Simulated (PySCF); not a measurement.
C₆H₆O, SMILES C#CC1=C(C)CO1.

The structure is a stationary point at r2SCAN-D4/def2-SVP. This is a generated structure with no PubChem entry under its InChIKey; it may be hypothetical.

Vertical ionisation energy (IE) and electron affinity (EA) in eV. Rows of orbital energies are one-electron estimates. Where ΔSCF, EOM or ADC give a negative EA the extra electron is unbound and the value depends on the basis.

| level | IE | EA |
|---|---|---|
| −ε(HOMO), −ε(LUMO), B3LYP/def2-TZVP (PySCF) | 6.04 | 1.03 |
| −ε(HOMO), −ε(LUMO), PBE/def2-TZVP (PySCF) | 5.13 | 1.67 |
